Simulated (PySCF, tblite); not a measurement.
Isomers of C6H10NOP. Computed with GFN2-xTB (tblite): harmonic, unscaled wavenumbers at the GFN2-xTB geometry, gas phase. The method is semi-empirical: single wavenumbers can be off by several per cent or more. Modes of hydrogen on phosphorus can be 10 to 20 % off. One conformer each.

Electronic energies: PBE0/pcSseg-1 single points on the GFN2-xTB geometries (PySCF, gas phase).

```tsv
SMILES	electronic energy, lowest = 0 (kJ/mol)
CP(C)(=O)n1cccc1	0.0
C/C=C\[P@H](=O)CCC#N	171.0
C#C[P@](C)(=N)CC(C)=O	314.9
Cc1ocpc1N(C)C	191.9
C=CCP(CO)CC#N	242.2
```

Question: How do GFN2-xTB zero-point energies change the relative energies?

Answer: 
| SMILES | ZPE (kJ/mol) | of it from modes above 1550 cm⁻¹ | electronic (kJ/mol) | with ZPE, lowest = 0 (kJ/mol) | lowest mode (cm⁻¹) | rings |
| --- | --- | --- | --- | --- | --- | --- |
| CP(C)(=O)n1cccc1 | 390.3 | 193.6 | 0.0 | 0.0 | 48 | 1 |
| C/C=C\[P@H](=O)CCC#N | 384.7 | 199.6 | 171.0 | 165.4 | 26 | 0 |
| Cc1ocpc1N(C)C | 397.0 | 188.7 | 191.9 | 198.7 | 55 | 1 |
| C=CCP(CO)CC#N | 382.8 | 206.2 | 242.2 | 234.7 | 42 | 0 |
| C#C[P@](C)(=N)CC(C)=O | 376.1 | 208.0 | 314.9 | 300.7 | 48 | 0 |

The zero-point energies span 20.9 kJ/mol, from `C#C[P@](C)(=N)CC(C)=O` to `Cc1ocpc1N(C)C`. The order is unchanged.

Question: And how do the electronic energies of GFN2-xTB itself compare?

Answer: `CP(C)(=O)n1cccc1` 0.0; `C/C=C\[P@H](=O)CCC#N` 220.5; `Cc1ocpc1N(C)C` 212.0; `C=CCP(CO)CC#N` 410.9; `C#C[P@](C)(=N)CC(C)=O` 406.5 kJ/mol, lowest = 0. Against the energies above, taken from the same isomer `CP(C)(=O)n1cccc1`, the largest difference is 168.7 kJ/mol.

Question: What do entropy and thermal enthalpy add at 298.15 K and 1 bar (rigid rotor, harmonic oscillator, one conformer each)?

Answer: 
| SMILES | point group | symmetry number | S (J/(mol K)) | H − H(0) (kJ/mol) | ZPE + H − H(0) − TS (kJ/mol) |
| --- | --- | --- | --- | --- | --- |
| CP(C)(=O)n1cccc1 | Cs | 1 | 414.3 | 29.48 | 296.3 |
| C/C=C\[P@H](=O)CCC#N | C1 | 1 | 440.5 | 31.48 | 284.9 |
| Cc1ocpc1N(C)C | C1 | 1 | 406.4 | 28.77 | 304.6 |
| C=CCP(CO)CC#N | C1 | 1 | 454.8 | 33.15 | 280.4 |
| C#C[P@](C)(=N)CC(C)=O | C1 | 1 | 448.7 | 34.38 | 276.8 |

Wall times with 19 atoms in the input, where recorded: PBE0/pcSseg-1 NMR shielding in PySCF (5 runs), 36 s to 1.9 min each. They ran on one thread of Arm Neoverse V1 or Arm Neoverse V2 (where recorded). The times give a sense of scale. Some hosts were shared with other jobs.
